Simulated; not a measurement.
Lr2+, 101 electrons, occupied as [Rn] 5f14 7s1.

Method: scalar-relativistic Kohn-Sham, RPBE, spin-polarised, spherical densities, finite nucleus; open shells are filled with parallel spins first (spin-orbit coupling, left out, can overturn this in heavy ions); Fermi nuclear charge, rms radius 5.95 fm (estimated from 0.836 A^(1/3) + 0.57 fm); computed with a radial shooting solver on a logarithmic mesh with Libxc functionals.

Energy parts (hartree):
part                       energy
total                 -37492.2890
kinetic                46606.6038
electron-nucleus      -97173.1547
Hartree                13656.8595
exchange-correlation    -582.5976

Orbitals (lengths in bohr, moments of r in powers of bohr; <r^-3> diverges for s and p1/2; r(90%) holds 90 % of the orbital's charge):
orbital  occ.  eigenvalue (hartree)       <r^4>      <r^2>  <r^-3>  r(90%)
1s up       1             -5650.887   1.044e-07  0.0001868       -  0.0215
1s down     1             -5650.886   1.044e-07  0.0001868       -  0.0215
2s up       1             -1106.206  0.00001344   0.002747       -  0.0753
2s down     1             -1106.206  0.00001344   0.002747       -  0.0753
2p up       3             -876.3154  0.00001403   0.002641   78110  0.0761
2p down     3             -876.3152  0.00001403   0.002641   78110  0.0761
3s up       1             -289.4346   0.0004732    0.01768       -   0.183
3s down     1             -289.4345   0.0004732    0.01768       -   0.183
3p up       3             -227.1876   0.0006258    0.02000   19830   0.196
3p down     3             -227.1875   0.0006258    0.02000   19830   0.196
3d up       5             -182.4171   0.0004930    0.01685    1956   0.186
3d down     5             -182.4170   0.0004930    0.01685    1956   0.186
4s up       1             -78.81284    0.009057    0.07973       -   0.380
4s down     1             -78.81258    0.009057    0.07973       -   0.380
4p up       3             -58.58249     0.01349    0.09655    5528   0.420
4p down     3             -58.58217     0.01349    0.09655    5528   0.420
4d up       5             -41.51474     0.01649     0.1042   507.7   0.444
4d down     5             -41.51438     0.01649     0.1042   507.7   0.444
4f up       7             -24.59230     0.01619    0.09720   117.9   0.443
4f down     7             -24.59201     0.01619    0.09720   117.9   0.443
5s up       1             -18.88330      0.1430     0.3205       -   0.754
5s down     1             -18.88308      0.1430     0.3204       -   0.754
5p up       3             -12.34098      0.2482     0.4182    1462   0.866
5p down     3             -12.34077      0.2481     0.4182    1462   0.866
5d up       5              -6.41393      0.4692     0.5596   113.7    1.02
5d down     5              -6.41344      0.4691     0.5595   113.7    1.02
6s up       1              -3.20197       3.402      1.537       -    1.67
6s down     1              -3.19962       3.379      1.533       -    1.66
6p up       3              -1.69843       9.620      2.524   218.6    2.17
6p down     3              -1.69066       9.421      2.500   220.8    2.15
5f up       7              -1.03731       2.933      1.184   14.74    1.57
5f down     7              -1.03503       2.855      1.175   14.79    1.56
7s up       1              -0.67859       145.8      10.01       -    4.29
7s down     0              -0.65187       137.5      9.790       -    4.22

The highest occupied level is 7s up at -18.465 eV. The spin density at the nucleus is 586.0 e/bohr^3 (1s 1.8, 2s 0.5, 3s 0.3, 4s -0.2, 5s 0.8, 6s -6.7, 7s 589.4). For comparison, the ionisation energy in NIST's Atomic Spectra Database is 21.80 eV (theoretical). In exact Kohn-Sham theory the highest level is minus the ionisation energy, but local and semilocal functionals leave it too shallow, through self-interaction and a potential that decays too fast; potentials with the right tail come closer. The density falls to 0.001 e/bohr^3 at r = 4.02 bohr. Summed over all electrons, <r^2> = 56.90 bohr^2, which gives a Langevin (diamagnetic) susceptibility term of -45.1 x 10^-6 cm^3/mol.

Run time: the calculation behind this took 0.57 s on one thread (processor not recorded).
